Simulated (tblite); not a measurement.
C4H3Cl3FO (doublet state).
SMILES with atom numbers: `[O:1]=[C:2][C@@H:3]([CH2:4][F:5])[C:6]([Cl:7])([Cl:8])[Cl:9]` (hydrogens: H10 on C3; H11, H12 on C4)

Structure used (GFN2-xTB), in Å, numbered top down from 1:
```xyz
12
C4H3Cl3FO angstrom
O     -0.4657   -0.5736    2.4663
C     -0.8198   -0.6902    1.3461
C     -0.1909   -0.4741    0.0161
C     -1.0640    0.5099   -0.7876
F     -2.2486   -0.0893   -1.0959
C      1.2716    0.0047    0.1028
Cl     2.2386   -1.1580    1.0315
Cl     1.3664    1.5954    0.8799
Cl     1.9884    0.1309   -1.5384
H     -0.2084   -1.4380   -0.5076
H     -0.5751    0.7719   -1.7306
H     -1.2915    1.4097   -0.2086
```

Level: GFN2-xTB in tblite, geometry and Hessian alike; calculated harmonic values, unscaled, isolated species. Errors from tens to a few hundred cm⁻¹ against measured bands are possible. One conformer, not necessarily the lowest. Open shells enter through the occupations alone, without spin polarisation, and single modes of such species can be off by tens of per cent.

Harmonic wavenumbers (cm⁻¹): 44.4, 64.2, 81.0, 122.4, 138.2, 191.1, 220.9, 255.0, 261.1, 284.8, 375.8, 453.3, 493.8, 609.4, 680.6, 715.3, 825.8, 944.8, 991.5, 1060.9, 1069.4, 1168.0, 1199.8, 1232.3, 1309.1, 1434.2, 1934.8, 2926.4, 2961.6, 2964.6.

A = 1128, B = 873.3, C = 691.6 MHz; mass 190.923 u (most abundant isotopes); point group C1, symmetry number 1; spin multiplicity 2.

Q: What is the zero-point energy?

A: ½Σν̃ = 13507 cm⁻¹ = 161.58 kJ/mol.

Q: What is S at 200 K and 1 bar for an ideal gas of classical rigid rotors and harmonic oscillators?

A: Translation 166.06, rotation 122.78, vibration 94.04, spin (R ln 2) 5.76: S = 388.6 J/(mol K).

Q: And Cp and H(200 K) − H(0)?

A: Cp = 124.41 J/(mol K), of which vibrations give 91.16 (their classical limit is 30 R = 249.4); H(200 K) − H(0) = 16.69 kJ/mol without the zero-point energy, 10.04 from vibrations.

Q: What must be added to the electronic energy to get the Gibbs energy at 200 K and 1 bar?

A: ZPE + [H(200 K) − H(0)] − T·S = 161.58 + 16.69 − 77.73 = 100.54 kJ/mol.

Q: Blend soft modes into free rotors: weight 1/[1 + (100 cm⁻¹/ν̃)⁴] for the oscillator and the rest for a rotor with moment μB/(μ + B), μ = h/(8π²ν), B = 10⁻⁴⁴ kg m². What vibrational entropy results?

A: 86.79 J/(mol K) in place of 94.04, which changes −T·S at 200 K by +1.45 kJ/mol.

Q: Which modes carry the vibrational entropy at 200 K?

A: 44.4 cm⁻¹: 17.84; 64.2 cm⁻¹: 14.81; 81.0 cm⁻¹: 12.92; 122.4 cm⁻¹: 9.64; 138.2 cm⁻¹: 8.70; 191.1 cm⁻¹: 6.29 J/(mol K); the other 24 give 23.84 together.

Q: How do the functions run with temperature in this model?

A: 
| T (K) | S (J/(mol K)) | Cp (J/(mol K)) | H − H(0) (kJ/mol) | G − H(0) (kJ/mol) | ln q(vib) |
| --- | --- | --- | --- | --- | --- |
| 50 | 264.9 | 60.4 | 2.21 | -11.03 | 0.66 |
| 100 | 315.6 | 87.8 | 5.95 | -25.61 | 2.15 |
| 298.15 | 443.6 | 152.0 | 30.29 | -101.97 | 8.10 |
| 373.15 | 479.7 | 169.8 | 42.38 | -136.62 | 10.11 |
| 500 | 532.9 | 193.8 | 65.52 | -200.93 | 13.24 |
| 750 | 617.7 | 223.7 | 118.07 | -345.22 | 18.64 |
| 1000 | 684.7 | 241.3 | 176.37 | -508.31 | 23.27 |

q(vib) and H(0) count from the zero-point level.

Hindered rotation and anharmonicity are outside this model. Other conformers, if any are populated, would add a mixing term that is left out. The structure is chiral; the term R ln 2 for an equal mix with its mirror image is left out.

Time: 0.45 s wall. Hardware: an Arm Neoverse V2 with one thread, no GPU, shared host. The figure is for the frequency step alone.
